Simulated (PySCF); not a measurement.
Bonds: B1-N2 1.600 Å, N2-C3 1.340 Å, N2-C7 1.340 Å, C3-C4 1.388 Å, C4-C5 1.392 Å, C5-C6 1.393 Å, C6-C7 1.387 Å. B1 carries H13, H14, H15; C3 carries H8; C4 carries H9; C5 carries H10; C6 carries H11; C7 carries H12.

Method: σ from GIAO-KT2/pcSseg-1, PBE0-D3(BJ)/def2-SVP structure, in PySCF 2.14.0 with density-fitted response routines (one computed conformer, non-relativistic Hamiltonian, one averaged value for each set of equivalent atoms, isolated molecule).

Referencing at the same level of theory: ¹³C, ¹H against TMS; ¹¹B vs BF3·OEt2; ¹⁵N vs NH3.

```csv
atoms,nucleus,count,δ (ppm)
B1,¹¹B,1,?
H10,¹H,1,7.33
H13/H14/H15,¹H,3,3.29
H8/H12,¹H,2,8.65
C3/C7,¹³C,2,142.4
C4/C6,¹³C,2,?
H9/H11,¹H,2,?
C5,¹³C,1,129.4
N2,¹⁵N,1,281.2
```

Estimate the values marked ?.

Answers


- C4/C6: 119.7 ppm, carbon bonded to 2 C, H
- H9/H11: 6.97 ppm, hydrogen on a carbon bonded to 2 C
- B1: -14.3 ppm, boron bonded to N, 3 H

Hydrogens on boron are broadened and split by ¹¹B (spin 3/2, 80 %) and 10B (spin 3). Shifts are as computed. Against solution values, carbons near 30 ppm lie about +2 ppm off and those near 130 ppm about -5 ppm. Of 1211 compounds with measured shifts, 218 miss one by over three times the rms of a fit or turn the order of signals round; such compounds aren't used in these exercises. Experimental scales use liquid or dissolved standards, which lie at an offset from isolated NH3 (liquid NH3: subtract about 20 ppm). Unscaled 15N shifts of sp2 nitrogen come out 20 to 40 ppm too high even then.

The KT2/pcSseg-1 NMR shielding run behind this (15 atoms in its input) took 72 s on one thread of AMD EPYC, with a peak memory of 0.84 GiB. The host was shared with other jobs, which can slow a run.
